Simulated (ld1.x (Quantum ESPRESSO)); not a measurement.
# Cr: PAW pseudisation with LDA (PZ), scalar-relativistic reference atom.

chromium, PAW, made with ld1.x (Quantum ESPRESSO) 7.5 (LDA (PZ), scalar-relativistic). Core [Ne] 3s2, reference 3p6 3d5 4s1 4p0. Waves: 4s (bound): rcut 2.10, rcutus 2.30 bohr; 4s channel at 4.9 Ry: rcut 2.10, rcutus 2.30 bohr; 3p (bound): rcut 1.90, rcutus 2.10 bohr; 4p (bound, empty): rcut 1.90, rcutus 2.10 bohr; 3d (bound): rcut 0.95, rcutus 1.15 bohr; 3d channel at 0.8 Ry: rcut 0.95, rcutus 1.15 bohr; 4f channel at -0.15 Ry: rcut 1.65, rcutus 1.75 bohr. Local part: all-electron potential smoothed inside 1.05 bohr (lloc = -2). Core correction: a·sin(br)/r model core, default radius (core density twice the valence density). Augmentation charge: BESSEL, radius 0.85 bohr.

All-electron outer shells of the reference configuration (LDA (PZ), scalar-relativistic, ld1.x):

| shell | level (eV) | outermost node (bohr) | outermost maximum (bohr) |
| --- | --- | --- | --- |
| 2p | -560.31 | – | 0.20 |
| 3s | -73.56 | 0.36 | 0.78 |
| 3p | -45.35 | 0.33 | 0.80 |
| 4s | -4.20 | 1.12 | 2.74 |
| 3d | -3.13 | – | 0.84 |
| 4p | -1.08 | 1.25 | 3.85 |

(1) Is a potential produced?

## Answers

(1) No. ld1.x (Quantum ESPRESSO) 7.5 stopped with "new_paw_hamiltonian: negative rho": the pseudo-density turned negative during the self-consistent test, most likely because a state had been found with a wrong node count and its wave set to zero before. Before that it printed "Warning: n=1, l=0 expected 0 nodes, found 1".

Time and hardware: the calculation behind this lasted 1.2 s of wall time on one thread (processor not recorded).
